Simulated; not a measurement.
Start from `C[SiH2][AlH][CH2]O` and change one atom or group to get `O[CH2][AlH][Cl]`.

PBE0-D4/def2-TZVP geometries, multiplicity 1. Each molecule was computed in one conformer, which needn't be the lowest.

```csv
property,`C[SiH2][AlH][CH2]O`
size of the dipole moment (PBE/def2-TZVPP) / D,2.04
LUMO energy (PBE0/def2-TZVPP) / eV,-1.59
LUMO energy (PBE/def2-TZVPP) / eV,-2.35
HOMO–LUMO gap (ωB97M-V/def2-TZVPP) / eV,9.01
LUMO energy (ωB97M-V/def2-TZVPP) / eV,0.01
LUMO energy (B3LYP/def2-TZVPP) / eV,-1.79
```

Problem. Give the same properties after the change, and the shifts. (Estimate.)

Solution. The program gave:
```json
{"property": "size of the dipole moment (PBE/def2-TZVPP) / D", "`O[CH2][AlH][Cl]`": "1.51", "shift": "-0.53"}
{"property": "LUMO energy (PBE0/def2-TZVPP) / eV", "`O[CH2][AlH][Cl]`": "-1.41", "shift": "0.18"}
{"property": "LUMO energy (PBE/def2-TZVPP) / eV", "`O[CH2][AlH][Cl]`": "-2.17", "shift": "0.18"}
{"property": "HOMO–LUMO gap (ωB97M-V/def2-TZVPP) / eV", "`O[CH2][AlH][Cl]`": "10.18", "shift": "1.17"}
{"property": "LUMO energy (ωB97M-V/def2-TZVPP) / eV", "`O[CH2][AlH][Cl]`": "0.20", "shift": "0.19"}
{"property": "LUMO energy (B3LYP/def2-TZVPP) / eV", "`O[CH2][AlH][Cl]`": "-1.63", "shift": "0.16"}
```

With PBE0 the HOMO falls by 0.69 eV and the LUMO rises by 0.18 eV, so the gap widens by about 0.87 eV. PBE moves the HOMO by -0.29 eV and ωB97M-V by -0.97 eV. Dipoles are sizes alone; their direction can turn.

B3LYP here is the variant with VWN-RPA as its local correlation; programs differ in this.

Positive LUMOs are unbound, so they and the gaps depend on the basis.

Wall-clock times of runs on species here (8 to 14 atoms): PBE0-D4/def2-TZVPP single point (2 runs), 2.7 to 5.5 s each on 2 to 4 threads; B97M-V/def2-TZVPP single point, 7 s on 2 threads; wB97M-V/def2-TZVPP single point (2 runs), 9.5 to 19 s each on 2 to 4 threads; PBE0-D4/def2-TZVP relaxation (2 runs), 46 s to 2.2 min each on 2 to 4 threads; PBE0-D4/def2-TZVP vibrational analysis, 94 s on 2 threads. They ran on Arm Neoverse V1 or Intel Xeon at 2.6 GHz. The hosts were shared with other jobs. The program was a development build.
